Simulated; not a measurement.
Removal energies from the polonium ion Po9+, [Xe] 4f14 5d7, by Delta-SCF beside the eigenvalue of the level emptied. All-electron calculation, scalar-relativistic Kohn-Sham, r2SCAN, spin-polarised, spherical densities, finite nucleus; meta-GGA in the generalised Kohn-Sham scheme; Fermi nuclear charge, rms radius of each element as measured or else 0.836 A^(1/3) + 0.57 fm. Program: a radial shooting solver on a logarithmic mesh with Libxc functionals. Open shells are filled with parallel spins first.

removed from         final configuration  Delta-SCF (eV)  -eigenvalue (eV)
5d                         [Xe] 4f14 5d6          167.20            157.59
5p            [Kr] 4d10 4f14 5s2 5p5 5d7          248.44            237.53
5s            [Kr] 4d10 4f14 5s1 5p6 5d7          317.73            306.09
4f                         [Xe] 4f13 5d7          330.43            311.29

Cost: 5 timed runs behind this took 0.34 to 0.38 s of wall time each (median 0.35 s), on one thread (processor not recorded).
